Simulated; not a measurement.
Total energies of `C[Si](C)(C)[Si](C)(C)[Si](C)(C)[Si](C)(C)[Si](C)(C)[Si](C)(C)[Si](C)(C)C` from the program at PBE0-D4/def2-SVP, gas phase (1 Eh = 27.2114 eV = 2625.5 kJ/mol). The reference geometry is relaxed at PBE-D4/def2-SVP.

```json
{"state": "charge 0 singlet", "geometry": "reference", "energy (Eh)": "-2662.62046"}
{"state": "charge 1 doublet", "geometry": "reference", "energy (Eh)": "-2662.35655"}
{"state": "charge -1 doublet", "geometry": "reference", "energy (Eh)": "-2662.58252"}
{"state": "free C atom (triplet)", "geometry": "–", "energy (Eh)": "-37.76066"}
{"state": "free Si atom (triplet)", "geometry": "–", "energy (Eh)": "-289.15194"}
{"state": "free H atom (doublet)", "geometry": "–", "energy (Eh)": "-0.50029"}
```

Single mean-field runs in def2-SVP are fitted with def2-universal-jkfit.

Question: Work out the vertical ionisation energy to the doublet.

Answer: E(charge 1 doublet) − E(charge 0 singlet) = -2662.35655 − (-2662.62046) = 0.26391 Eh = 7.18 eV. For comparison, −ε of the highest occupied level is 6.00 eV at this level, 1.18 eV less.

Question: Work out the vertical electron affinity, to the doublet.

Answer: E(charge 0 singlet) − E(charge -1 doublet) = -2662.62046 − (-2662.58252) = -0.03794 Eh = -1.03 eV; negative, so the extra electron isn't bound. The basis lacks diffuse functions, which makes affinities too small.

Question: Give the fundamental gap IE − EA, the Mulliken electronegativity (IE + EA)/2 and the hardness (IE − EA)/2.

Answer: From the values in Eh: IE − EA = 0.26391 − (-0.03794) = 0.30185 Eh = 8.21 eV; (IE + EA)/2 = 3.07 eV; (IE − EA)/2 = 4.11 eV. The HOMO–LUMO gap of the same run is 6.06 eV, 2.15 eV smaller than the fundamental gap.

Question: What is the binding energy per atom against free atoms?

Answer: Atoms: 16 × (-37.76066) + 7 × (-289.15194) + 48 × (-0.50029) = -2652.24806 Eh. Binding: -2652.24806 − (-2662.62046) = 10.37240 Eh = 282.25 eV, or 3.98 eV for each of 71 atoms (no zero-point energy, no counterpoise term).

At PBE0-D4/def2-SVP the highest occupied level of the charge -1 doublet lies above zero (up to 2.14 eV). By energy differences it is unbound by 1.03 eV (vertical, to the charge 0 singlet, at PBE0-D4/def2-SVP) and held by the finite basis.

Cost: 3 timed runs behind this (PBE0-D4/def2-SVP single point; inputs of 71 atoms) took 11 to 14 s of wall time each, on one NVIDIA H100 GPU, with 2 threads of AMD EPYC 7R13. Launch command: `dft run in.yaml --threads 2 --pin off --events-out ev --progress --plain --max-ram 32768MiB --backend cuda --devices 0, --max-vram 18GiB`. The hosts and some GPUs were shared, and the program was a development build.
